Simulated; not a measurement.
Task: The mean radii <r> (bohr) of the occupied orbitals of an atom or ion are listed with their occupations. All-electron calculation, Dirac Kohn-Sham, relativistic LDA (MacDonald-Vosko exchange, VWN5 correlation), spin-unpolarised, spherical densities, finite nucleus; Fermi nuclear charge, rms radius of each element as measured or else 0.836 A^(1/3) + 0.57 fm. Program: a radial shooting solver on a logarithmic mesh with Libxc functionals.

orbital  occ.      <r>
1s1/2       2  0.01441
2s1/2       2  0.05953
2p1/2       2  0.04837
2p3/2       4  0.05803
3s1/2       2   0.1508
3p1/2       2   0.1413
3p3/2       4   0.1572
3d3/2       4   0.1349
3d5/2       4   0.1396

Name the element and its charge. Open shells, if any, fill j = l - 1/2 first.

Result: Z = 89, actinium, charge +63: Ac63+ in [Ar] 3d8. The 1s radius gives Z: for a bare nucleus <r> = (2 gamma + 1)/(2Z) with gamma = sqrt(1 - (Z/c)^2), 0.01416 bohr for Z = 89, and screening makes it slightly larger (0.01441 here). The occupations add up to 26, and the charge is Z minus that.

The calculation behind this took 0.06 s on one thread (processor not recorded).
